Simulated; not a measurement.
A nudged elastic band was laid between two geometries of CH3Cl2Ga + H2 (9 atoms, charge 0, multiplicity 1).

Level of theory: RKS r2SCAN/def2-SVP.

```yaml
movable_images: 9
climbing_image: yes
spring: 5.0 eV/Å²
optimiser: quadratic models (default)
start_path: straight line
force_threshold: 0.05 eV/Å
iteration_limit: 60
end_points: relaxed
```

Image 0:

```xyz
9
Properties=species:S:1:pos:R:3
Ga 0.020 0.074 0.378
C 0.023 0.357 2.297
H -0.915 -0.010 2.739
H 0.881 -0.152 2.758
H 0.107 1.436 2.500
Cl 1.826 -0.142 -0.770
Cl -1.774 0.145 -0.810
H -0.659 -2.381 0.519
H 0.061 -2.486 0.742
```

Image 10:

```xyz
9
Properties=species:S:1:pos:R:3
Ga -0.245 -0.532 -0.490
C 0.119 -0.354 2.513
H -0.809 0.210 2.664
H 0.641 -0.491 3.470
H 0.789 0.204 1.840
Cl 1.455 0.679 -0.991
Cl -2.082 0.550 -0.274
H -0.185 -2.072 -0.487
H -0.113 -1.352 2.111
```

Question: Which bonds break or form, and what moves?

Answer: Bonds broken: Ga1–C2, H8–H9. Bonds formed: Ga1–H8, C2–H9. CH3Cl2Ga + H2 becomes CH4 + Cl2GaH.

Question: What energy profile does the band end with?

Answer: It converged. The highest image is number 5 of 0 to 10, 1.72 eV above the first end and 2.07 eV above the last; the last end lies 0.35 eV below the first. The order of the stationary point at the top wasn't checked. The orbitals stay closed-shell, which can raise the energy where a bond breaks towards radicals; this wasn't checked here.

```csv
image,path coordinate (Å),energy (eV),Ga1–C2 (Å),H8–H9 (Å),Ga1–H8 (Å)
0,0.00,0.00,1.94,0.76,2.55
1,0.47,0.01,1.94,0.76,2.55
2,0.94,0.03,1.94,0.76,2.51
3,1.41,0.18,1.94,0.76,2.28
4,1.88,0.79,1.99,0.81,1.99
5,2.35,1.72,2.13,1.11,1.74
6,2.83,0.61,2.37,1.55,1.59
7,3.31,-0.14,2.70,1.94,1.54
8,3.79,-0.32,2.92,2.35,1.54
9,4.27,-0.34,3.02,2.60,1.54
10,4.75,-0.35,3.03,2.70,1.54
```

Question: What is the geometry of the highest image?

Answer: 
```xyz
9
Properties=species:S:1:pos:R:3
Ga -0.149 -0.369 0.102
C 0.048 -0.065 2.199
H -0.926 0.013 2.703
H 0.761 -0.621 2.830
H 0.477 0.947 2.091
Cl 1.661 0.085 -0.944
Cl -2.069 0.259 -0.596
H -0.185 -2.048 0.555
H -0.048 -1.358 1.414
```

The run took 3.1 min on 4 threads of Arm Neoverse V1, with other jobs on the host, peak memory 0.19 GiB.
